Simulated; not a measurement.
**Ligand exchange: CHF2I + AlH(CH3)(OH) → CH2F2O + AlH(CH3)I**

Species: CHF2I (difluoroiodomethane) `FC(F)I`, singlet; AlH(CH3)(OH), singlet; CH2F2O `OC(F)F`, singlet; AlH(CH3)I, singlet. The partners trade I for OH: C–I and Al–OH bonds give way to C–OH and Al–I.

Shapes, held fixed at every level: PBE0-D4/def2-TZVP. Flexible molecules stand in one conformer, not always the lowest. Programs: an electronic-structure code. Electronic energies: no zero-point or thermal term.

| level | kind | ΔE (kJ/mol) | less CCSD(T)/def2-TZVPP |
| --- | --- | --- | --- |
| HF/def2-SVP | Hartree–Fock | -129.1 | -62.7 |
| r2SCAN-D4/def2-TZVPP | meta-GGA | -62.9 | +3.5 |
| B3LYP-D4/def2-TZVPP | global hybrid | -55.1 | +11.3 |
| r2SCAN0-D4/def2-TZVPP | global hybrid | -75.6 | -9.2 |
| B2PLYP/def2-TZVPP | double hybrid | -59.7 | +6.7 |
| CCSD/def2-SVP | coupled cluster or CI | -101.3 | -34.9 |
| CCSD(T)/def2-TZVPP | coupled cluster or CI | -66.4 | 0.0 |

The highest level, CCSD(T)/def2-TZVPP, gives ΔE = -66.4 kJ/mol; the levels span -129.1 to -55.1. The column of differences is taken from that level and isn't an error. No measured value is set beside it here. For atoms past krypton def2 sets carry core potentials with scalar relativity. Correlated rows may include outer-core shells of I, which these sets cover unevenly.

Cost: 27 timed runs behind this (inputs of 5 to 8 atoms) took 1.4 to 98 s of wall time each (median 3.5 s), on 2 threads (processor not recorded). For example: CCSD(T)/def2-SVP single point (4 runs), 1.4 to 2.9 s each; PBE0-D4/def2-TZVP vibrational analysis (3 runs), 39 to 98 s each. Each time covers all that its run computed. The program was a development build.
